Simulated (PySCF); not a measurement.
**NMR parameters of Pt(CS)2(CO)2**

Pt(CS)2(CO)2, C4O2PtS2.

Geometry:
```json
{"atom": "Pt1", "x (Å)": "-0.006", "y (Å)": "-0.015", "z (Å)": "0.000"}
{"atom": "C2", "x (Å)": "-0.109", "y (Å)": "0.013", "z (Å)": "1.929"}
{"atom": "S3", "x (Å)": "-0.111", "y (Å)": "0.032", "z (Å)": "3.473"}
{"atom": "C4", "x (Å)": "1.816", "y (Å)": "-0.037", "z (Å)": "-0.638"}
{"atom": "S5", "x (Å)": "3.295", "y (Å)": "-0.035", "z (Å)": "-1.085"}
{"atom": "C6", "x (Å)": "-0.916", "y (Å)": "1.591", "z (Å)": "-0.757"}
{"atom": "O7", "x (Å)": "-1.379", "y (Å)": "2.548", "z (Å)": "-1.164"}
{"atom": "C8", "x (Å)": "-0.979", "y (Å)": "-1.608", "z (Å)": "-0.701"}
{"atom": "O9", "x (Å)": "-1.478", "y (Å)": "-2.557", "z (Å)": "-1.083"}
```

GIAO calculations in PySCF 2.14 on the PBE0-D3(BJ)/def2-SVP structure: isolated species, scalar relativity only through the core potential, equivalent atoms averaged; basis pcSseg-1 (def2-TZVP on Pt).

(1) Give the isotropic shieldings (ppm) with KT2, PBE0.

(2) And the chemical shifts, against references computed in the same way?

(3) Which part of the shielding of S3/S5 depends on the functional?

Answers

(1) 
```json
{"atoms": "S3/S5", "environment": "sulfur bonded to C", "KT2": "140", "PBE0": "77"}
{"atoms": "O7/O9", "environment": "oxygen bonded to C", "KT2": "-76.8", "PBE0": "-93.6"}
{"atoms": "C2/C4", "environment": "carbon bonded to Pt, S", "KT2": "-116.8", "PBE0": "-157.1"}
{"atoms": "C6/C8", "environment": "carbon bonded to O, Pt", "KT2": "-1.1", "PBE0": "-19.6"}
{"atoms": "HOMO–LUMO gap (eV)", "environment": "–", "KT2": "3.25", "PBE0": "4.89"}
```

(2) 
```
atoms  nucleus, reference    KT2   PBE0
S3/S5            33S, CS2    379    418
O7/O9            17O, H2O  407.5  428.1
C2/C4            13C, TMS  300.0  341.5
C6/C8            13C, TMS  184.4  204.0
```

(3) Diamagnetic: KT2 1060, PBE0 1058 ppm; paramagnetic: KT2 -920, PBE0 -980 ppm. The diamagnetic part, set mainly by inner electrons, hardly moves; the paramagnetic part goes with low-lying magnetically allowed excitations and carries the spread.

Pt is described by an effective core potential, so it has no shielding of its own here; spin–orbit effects on the atoms bonded to it, which can be large, are absent, and the values of these neighbours are rough. Unscaled 17O shifts of doubly bonded oxygen tend to come out too high, by tens of ppm or more. Experimental scales use liquid or dissolved standards, which lie at an offset from isolated H2O (liquid H2O: subtract about 36 ppm).

Wall time of the runs with 9 atoms in the input: KT2/pcSseg-1 Pt:def2-TZVP NMR shielding, 36 s; PBE0/pcSseg-1 Pt:def2-TZVP NMR shielding, 60 s. They ran on one thread of Intel Xeon Platinum 8488C. This isn't a like-for-like benchmark. The hosts were shared, so the times are rough.
